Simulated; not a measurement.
`[SiH3]N[CH2][GeH3]` + H₂ → `[CH3][GeH3]` + `N[SiH3]` at 500 K and 1 bar (hydrogenolysis of a C–N bond).

Calculated with an electronic-structure code (gas phase, PBE0-D4/def2-TZVP geometries, no zero-point term in ΔE). CCSD(T)/CBS is the MP2 limit (def2-TZVPP, def2-QZVPP) plus CCSD(T) − MP2 in def2-TZVPP, frozen cores. This one scheme is used for every species. For Ge outer-core shells are correlated without core-valence functions, which leaves a few kJ/mol of doubt a bond. Scalar relativity is left out up to krypton. One conformer a species, not always the lowest.

| species | CCSD(T)/CBS energy (Eh) | H − E (kJ/mol) | S (J/(mol·K)) |
| --- | --- | --- | --- |
| `[SiH3]N[CH2][GeH3]` | -2463.35379 | 295.2 | 444.6 |
| H₂ | -1.17544 | 41.0 | 145.5 |
| `[CH3][GeH3]` | -2117.76728 | 187.1 | 312.2 |
| `N[SiH3]` | -346.80422 | 161.3 | 303.9 |

H − E and S are ideal-gas, rigid-rotor, harmonic terms from PBE0-D4/def2-TZVP, for one conformer and one mirror image of each species. For small species the MP2-based limit differs from directly extrapolated CCSD(T) by up to some mEh (0.8 for H₂); such offsets cancel only in part. 1 Eh = 2625.50 kJ/mol, R = 8.31446 J/(mol·K).

Question: By hand: ΔE, ΔH, ΔS and ΔG.

Answer: ΔE = (-2117.76728) + (-346.80422) − (-2463.35379) − (-1.17544) = -0.04227 Eh = -111.0 kJ/mol. Δ(H − E) = 187.1 + 161.3 − 295.2 − 41.0 = 12.2, so ΔH = -98.8 kJ/mol. ΔS = 312.2 + 303.9 − 444.6 − 145.5 = 26.0 J/(mol·K). ΔG = -98.8 − 500 × (26.0)/1000 = -111.8 kJ/mol.

Question: By hand: the equilibrium constant, and the temperature at which ΔG would vanish if ΔH and ΔS stayed fixed.

Answer: log₁₀ K = −ΔG/(RT ln 10) = 11.7. ΔH and −TΔS have one sign here, so there is no such temperature.

ΔH outweighs TΔS. A doubt of 5 kJ/mol in ΔE shifts log₁₀ K by 0.5 here. Other conformers and mirror images would add mixing entropy, several J/(mol·K) or more a flexible species. Modes under 60 cm⁻¹, often nearly free rotors, make the harmonic entropy too high. These are equilibria of isolated gas molecules and say nothing of rates. Largest T1 diagnostic: 0.011 (customary marks: 0.02 for closed shells, 0.045 for open ones).

Wall-clock times of runs on species here (2 to 13 atoms): PBE0-D4/def2-TZVPP single point (4 runs), 0.05 to 4.4 s each; PBE0-D4/def2-TZVP relaxation (4 runs), 0.15 to 52 s each; CCSD(T)/def2-TZVPP single point (4 runs), 0.1 s to 5.3 min each; CCSD(T)/def2-QZVPP single point (2 runs), 0.15 to 49 s each; MP2/def2-QZVPP single point (2 runs), 18 to 38 s each; PBE0-D4/def2-TZVP vibrational analysis (4 runs), 0.15 s to 2.3 min each. They ran on 2 to 4 threads of Arm Neoverse V1 or Arm Neoverse V2 (where recorded). Some hosts were shared, so the times are rough. The program was a development build.
